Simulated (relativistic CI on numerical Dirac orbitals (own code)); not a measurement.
## Po XXVII: what numerical and physical settings do to a radial Dirac CI calculation

Reference input:

```
atom Po  Z=84  charge=26  electrons=58
nucleus A=209  rms_radius_fm=5.5628
hamiltonian dirac-coulomb  breit=on  qed=on  c_scale=1
orbitals kli  potential=per-configuration
slater_scale 1
correlation none
mixing on
grid step=0.0125 r_max=7.5
scf mixing=0.4 start=green max_iterations=150 tolerance=2e-08 node_fill=0.05
configurations
  [Kr] 4d10 4f12
  [Kr] 4d10 4f11 5s
end
```

Computed lowest total energy -21888.94260 Ha, first excitation 12476.5 cm⁻¹, 24 SCF steps. Runs with settings changed; * marks those that are bad on purpose:

| Changed | Outcome | Lowest level | ΔE (Ha) | First excitation (cm⁻¹) | SCF steps | Message |
| --- | --- | --- | --- | --- | --- | --- |
| QED terms off, iteration limit 20, grid step 0.02 | converged | 4f12 3H_6 | -18.6 | 12485.2 | 24 |  |
| SCF mixing 1.8 * | converged | 4f12 3H_6 | 1.69e-09 | 12476.5 | 24 |  |
| grid step 0.3 * | not converged |  |  |  | 1 | SCF of 1s2 2s2 2p6 3s2 3p6 3d10 4s2 4p6 4d10 4f12 stopped: an orbital could not be found |
